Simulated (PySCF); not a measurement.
Z-matrix (Å, degrees):
```
C
H 1 1.1002
H 1 1.1020 2 102.53
C 1 1.5331 2 110.56 3 -119.11
H 4 1.1005 1 110.51 2 175.26
H 4 1.1017 5 102.53 1 119.15
B 4 1.5531 5 106.59 6 111.83
H 7 1.1941 4 119.73 5 -54.44
H 7 1.1960 8 118.28 4 179.38
B 1 1.5531 2 106.86 3 111.63
H 10 1.1941 1 119.75 2 -53.45
H 10 1.1959 11 118.28 1 179.19
```
Charge 0, multiplicity 1.

### Question
What total energy, HOMO and LUMO does ωB97X-D3(BJ)/def2-TZVP // B3LYP-D3(BJ)/def2-TZVP run with PySCF 2.14.0 give?

### Answer

total energy: -130.8154 Ha
HOMO: -11.18 eV
LUMO: 0.65 eV
